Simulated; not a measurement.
Reactions of CH8ClNSi2 (`NC([SiH3])[SiH2]Cl`).

Calculated with an electronic-structure code (gas phase, PBE0-D4/def2-TZVP geometries, no zero-point term in ΔE). CBS: MP2 limit from def2 TZ/QZ plus the TZ coupled-cluster correction, frozen cores. For Mg outer-core shells are correlated without core-valence functions, which leaves a few kJ/mol of doubt a bond. One conformer a species, not always the lowest.

(1) Order these by ΔE at CCSD(T)/CBS, lowest first. (Estimate.)
A. `NC([SiH3])[SiH2]Cl` + `[OH][Mg][N]([SiH3])[SiH3]` → `[SiH3][O][Mg][N]([SiH3])[SiH3]` + `NC[SiH2]Cl`
B. `NC([SiH3])[SiH2]Cl` + `OCF` → `FCO[SiH3]` + `NC[SiH2]Cl`
C. `NC([SiH3])[SiH2]Cl` + `NN[SiH3]` → `NN([SiH3])[SiH3]` + `NC[SiH2]Cl`
D. `NC([SiH3])[SiH2]Cl` + `N=C(O)F` → `N=C(F)O[SiH3]` + `NC[SiH2]Cl`
E. `NC([SiH3])[SiH2]Cl` + `O[SiH2]O` → `O[SiH2]O[SiH2]Cl` + `NC[SiH3]`
F. `NC([SiH3])[SiH2]Cl` + `O[SiH2][SiH2]O` → `O[SiH2][SiH2]O[SiH3]` + `NC[SiH2]Cl`
G. `NC([SiH3])[SiH2]Cl` + `CC[SiH3]` → `[SiH3]CC[SiH2]Cl` + `NC[SiH3]`

Largest T1 diagnostic: 0.013, for `N=C(F)O[SiH3]`.

Answers

(1) A (-132.1 kJ/mol), E (-118.5 kJ/mol), F (-109.8 kJ/mol), B (-88.1 kJ/mol), D (-72.5 kJ/mol), C (-62.6 kJ/mol), G (+5.4 kJ/mol).

Wall-clock times of runs on species here: PBE0-D4/def2-TZVP vibrational analysis (15 runs), 24 s to 4 min each. They ran on 2 to 4 threads of various Arm Neoverse and Intel Xeon processors (where recorded), plus one NVIDIA H100 GPU for one of the runs. Some shared hosts and GPUs; development build.
